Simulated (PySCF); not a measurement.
`InChI=1S/C3H9AsBN/c1-2-3-5(4)6/h2H,1,3-4,6H2`

Molfile (atoms numbered from 1):
```
C3H9AsBN
     RDKit          3D

 15 14  0  0  0  0  0  0  0  0999 V2000
    2.5945    0.3946    0.0022 C   0  0  0  0  0  0  0  0  0  0  0  0
    1.3589    0.7605   -0.2843 C   0  0  0  0  0  0  0  0  0  0  0  0
    0.3728   -0.0567   -1.0534 C   0  0  0  0  0  0  0  0  0  0  0  0
   -0.9201   -0.3704   -0.1685 B   0  0  0  0  0  0  0  0  0  0  0  0
   -1.3590   -1.6773   -0.0743 N   0  0  0  0  0  0  0  0  0  0  0  0
   -1.8536    1.1139    0.8617 As  0  0  0  0  0  3  0  0  0  0  0  0
    2.9999   -0.5472   -0.3320 H   0  0  0  0  0  0  0  0  0  0  0  0
    3.2591    1.0198    0.5742 H   0  0  0  0  0  0  0  0  0  0  0  0
    0.9839    1.7192    0.0674 H   0  0  0  0  0  0  0  0  0  0  0  0
    0.0558    0.5306   -1.9237 H   0  0  0  0  0  0  0  0  0  0  0  0
    0.8580   -0.9601   -1.4318 H   0  0  0  0  0  0  0  0  0  0  0  0
   -2.1632   -1.9579    0.4665 H   0  0  0  0  0  0  0  0  0  0  0  0
   -0.9089   -2.4586   -0.5257 H   0  0  0  0  0  0  0  0  0  0  0  0
   -3.2295    0.5300    0.6558 H   0  0  0  0  0  0  0  0  0  0  0  0
   -2.0530    1.9675   -0.3617 H   0  0  0  0  0  0  0  0  0  0  0  0
  1  2  2  0
  2  3  1  0
  3  4  1  0
  4  5  1  0
  4  6  1  0
  1  7  1  0
  1  8  1  0
  2  9  1  0
  3 10  1  0
  3 11  1  0
  5 12  1  0
  5 13  1  0
  6 14  1  0
  6 15  1  0
M  END
```

Computed with GIAO B3LYP/pcSseg-1 magnetisability, rotational g tensor and spin-rotation constants, non-relativistic, gas phase (PySCF). Geometry: GFN2-xTB.

The calculation is non-relativistic, which matters for the atoms heavier than Zn.

Problem. Give the nuclear spin-rotation constants along the inertial axes (H = +C I·J) beside the isotropic shieldings.

Solution. Rotational constants 3.2360, 1.2494, 0.9720 GHz. A star marks the isotopologue with that one atom substituted, in its own axes.
```csv
atom,isotope,Caa (kHz),Cbb (kHz),Ccc (kHz),mean (kHz),σ (ppm)
B4,11B,1.106,0.463,0.202,0.590,46.1
N5,14N,0.349,0.083,0.061,0.164,146.7
As6,75As,3.141,1.350,1.160,1.883,1843.3
H7,1H,-0.099,0.017,-0.109,-0.064,26.8
H8,1H,-0.299,0.056,-0.081,-0.108,26.9
H9,1H,-0.124,0.049,-0.107,-0.060,25.6
H10,1H,-0.344,-0.141,0.036,-0.149,29.6
H11,1H,-0.134,-0.028,-0.122,-0.095,30.1
H12,1H,0.026,-0.118,-0.088,-0.060,27.7
H13,1H,-0.086,-0.031,-0.118,-0.078,27.4
H14,1H,-0.105,-0.067,-0.107,-0.093,30.0
H15,1H,-0.350,-0.121,0.013,-0.153,29.7
C1,13C*,0.844,0.548,0.184,0.525,65.1
C2,13C*,1.032,0.630,0.206,0.623,34.8
C3,13C*,0.583,0.233,0.184,0.333,140.5
```
For the geometry as given, no vibrational averaging.

Problem. How do the rotational constants and the g tensor change when H7, H8, H9, H10, H11, H12, H13, H14, H15 are replaced by deuterium?

Solution. Constants 2.6926, 1.1008, 0.8562 GHz; g -0.0091, -0.0104, -0.0008, against -0.0109, -0.0117, -0.0009 before.

Run time: the PySCF run behind this (15 atoms in its input) took 31 s on one thread of Intel Xeon Platinum 8488C, with a peak memory of 0.82 GiB. The host was shared, so the time is rough.
